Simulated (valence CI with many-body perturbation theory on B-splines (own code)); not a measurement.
Ra55+: calculated level list

Calculated by configuration interaction combined with many-body perturbation theory (CI+MBPT): five valence electrons over a frozen Dirac-Fock core [Ar] 3d10, a basis of 11 s, 11 p, 10 d, 8 f, 5 g, 2 h functions for each j, with the one-electron correlation potential Σ1, the two-electron term Σ2, the three-electron term Σ3, Breit, model QED; selected CI, second order for the rest, scaled by the run's own slope (own B-spline code, finite nucleus).

No measured spectrum was set against this ion. As an estimate, large intervals hold to a few tenths of a per cent, small ones and those within an open d or f shell to about a per cent. Among the levels kept, up to 2100 cm⁻¹ of a level comes from second order outside the variational space, and about a tenth of that is noise between levels of different J, which matters for small intervals.

Levels 46 to 90 of 171, with energies above the lowest level, (4s^2 4p1/2^2 4p3/2) J=3/2. "Leading %" is the weight of the configuration and term that name the level; weights of strongly mixed levels are sums over their largest components and can fall short. In the jj column 3d3/2^4 stands for four electrons in 3d with j = 3/2. Lifetimes count E1, E2, E3, M1 and M2 decay at the calculated energies, and are blank where another channel may lead or the interval is too uncertain; long ones can be off by a factor of two.

```
No.  Configuration  Term     J  E (× 10³ cm⁻¹)  Leading %      g  Lifetime                     Leading jj
 46      4s 4p3 4d   2P°   3/2          5319.0         28  1.337    515 fs  4s 4p1/2^2 4p3/2 4d5/2 (92 %)
 47      4s 4p3 4d   2D°   5/2          5343.5         31  1.094    445 fs  4s 4p1/2^2 4p3/2 4d5/2 (91 %)
 48     4s2 4p 4d2   2P°   1/2          5417.0         43  0.643    224 fs      4s^2 4p1/2 4d3/2^2 (94 %)
 49     4s2 4p 4d2   2D°   3/2          5462.3         38  0.790    119 fs      4s^2 4p1/2 4d3/2^2 (92 %)
 50     4s2 4p2 4d    2D   3/2          5630.9         31  1.191    193 fs      4s^2 4p3/2^2 4d3/2 (91 %)
 51     4s2 4p2 4d    4D   5/2          5638.6         25  1.168    245 fs      4s^2 4p3/2^2 4d3/2 (93 %)
 52     4s2 4p2 4d    4P   1/2          5644.8         46  1.683    206 fs      4s^2 4p3/2^2 4d3/2 (92 %)
 53     4s2 4p2 4d    2F   7/2          5649.8         45  1.106    281 fs      4s^2 4p3/2^2 4d3/2 (98 %)
 54     4s2 4p 4d2   4G°   7/2          5657.4         49  1.013   2.59 ps  4s^2 4p1/2 4d3/2 4d5/2 (89 %)
 55     4s2 4p 4d2   2D°   5/2          5675.3         23  1.045   1.59 ps  4s^2 4p1/2 4d3/2 4d5/2 (90 %)
 56     4s2 4p 4d2   2H°   9/2          5687.7         46  1.002   4.57 ps  4s^2 4p1/2 4d3/2 4d5/2 (82 %)
 57     4s2 4p 4d2   4D°   3/2          5704.8         40  1.147   1.33 ps  4s^2 4p1/2 4d3/2 4d5/2 (94 %)
 58     4s2 4p 4d2   4P°   1/2          5718.4         48  1.797   1.29 ps  4s^2 4p1/2 4d3/2 4d5/2 (97 %)
 59     4s2 4p2 4d    2D   3/2          5741.4         70  0.832    258 fs      4s^2 4p3/2^2 4d3/2 (95 %)
 60     4s2 4p2 4f   4G°   7/2          5839.4         22  1.057    299 fs  4s^2 4p1/2 4d3/2 4d5/2 (49 %)
 61     4s2 4p2 4f   4G°   5/2          5843.7         27  1.008    572 fs  4s^2 4p1/2 4p3/2 4f5/2 (68 %)
 62     4s2 4p2 4f   2G°   7/2          5851.3         55  0.962    843 fs  4s^2 4p1/2 4p3/2 4f5/2 (80 %)
 63     4s2 4p2 4f   2F°   5/2          5860.9         16  0.985    288 fs  4s^2 4p1/2 4p3/2 4f5/2 (48 %)
 64     4s2 4p2 4f   4F°   3/2          5868.5         65  0.603   1.44 ps  4s^2 4p1/2 4p3/2 4f5/2 (93 %)
 65     4s2 4p 4d2   2P°   3/2          5911.3         21  1.236    179 fs  4s^2 4p1/2 4d3/2 4d5/2 (80 %)
 66     4s2 4p2 4d    2F   7/2          5915.5         51  1.239   83.0 ps      4s^2 4p3/2^2 4d5/2 (99 %)
 67     4s2 4p2 4d    4F   9/2          5925.6         63  1.246   4.15 ns      4s^2 4p3/2^2 4d5/2 (99 %)
 68     4s2 4p2 4f   4G°   9/2          5935.7         39  1.068   1.33 ps  4s^2 4p1/2 4p3/2 4f5/2 (59 %)
 69     4s2 4p2 4f   2F°   5/2          5941.5         39  1.032    464 fs  4s^2 4p1/2 4p3/2 4f5/2 (68 %)
 70     4s2 4p2 4f   4D°   7/2          5946.4         48  1.204   1.30 ps  4s^2 4p1/2 4p3/2 4f7/2 (70 %)
 71     4s2 4p2 4f   2D°   3/2          5963.6         44  1.016    891 fs  4s^2 4p1/2 4p3/2 4f5/2 (86 %)
 72     4s2 4p2 4d    2P   1/2          5971.2         57  1.207   4.35 ps      4s^2 4p3/2^2 4d5/2 (96 %)
 73     4s2 4p2 4f   2P°   1/2          5976.6         60  0.415   2.15 ps  4s^2 4p1/2 4p3/2 4f5/2 (97 %)
 74     4s2 4p2 4f   4F°   9/2          5991.4         44  1.219   1.94 ps  4s^2 4p1/2 4p3/2 4f7/2 (86 %)
 75     4s2 4p2 4f   2D°   5/2          6007.9         40  1.216   2.33 ps  4s^2 4p1/2 4p3/2 4f7/2 (92 %)
 76     4s2 4p2 4f   2F°   7/2          6022.9         53  1.103   1.93 ps  4s^2 4p1/2 4p3/2 4f7/2 (91 %)
 77     4s2 4p 4d2   4D°   7/2          6032.6         24  1.174    497 fs  4s^2 4p1/2 4p3/2 4f5/2 (36 %)
 78     4s2 4p2 4f   2G°   9/2          6033.3         43  1.115   2.10 ps  4s^2 4p1/2 4p3/2 4f7/2 (62 %)
 79     4s2 4p2 4f   2H°  11/2          6033.9         62  1.151   2.75 ps  4s^2 4p1/2 4p3/2 4f7/2 (98 %)
 80     4s2 4p2 4d    2D   5/2          6063.2         75  1.203    421 ps      4s^2 4p3/2^2 4d5/2 (99 %)
 81     4s2 4p2 4f   2F°   5/2          6087.4         40  1.035   1.83 ps  4s^2 4p1/2 4p3/2 4f7/2 (84 %)
 82     4s2 4p2 4f   2P°   3/2          6091.8         42  1.182   1.98 ps  4s^2 4p1/2 4p3/2 4f7/2 (79 %)
 83     4s2 4p2 4d    2P   3/2          6143.3         44  1.199    762 fs      4s^2 4p3/2^2 4d5/2 (96 %)
 84     4s2 4p2 4d    2D   5/2          6184.3         51  1.180    549 fs      4s^2 4p3/2^2 4d5/2 (94 %)
 85     4s2 4p 4d2   2H°   9/2          6250.7         22  1.093    740 fs      4s^2 4p1/2 4d5/2^2 (72 %)
 86     4s2 4p 4d2   4D°   7/2          6252.0         20  1.181    544 fs      4s^2 4p1/2 4d5/2^2 (65 %)
 87     4s2 4p 4d2   2P°   3/2          6254.5         19  1.251    643 fs      4s^2 4p1/2 4d5/2^2 (69 %)
 88     4s2 4p 4d2   2F°   5/2          6254.9         38  1.057    829 fs      4s^2 4p1/2 4d5/2^2 (84 %)
 89            4p5   2P°   3/2          6261.9         71  1.290    325 fs         4p1/2^2 4p3/2^3 (71 %)
 90     4s 4p2 4d2    4F   3/2          6297.0         43  0.465   7.47 ps      4s 4p1/2^2 4d3/2^2 (97 %)
```

Where two levels of one J and parity lie close, their mixing, g and order are uncertain.

Time and hardware: a run of the calculation behind this took 5.4 min on one thread of Arm Neoverse V1. The host was shared, so the time is rough.
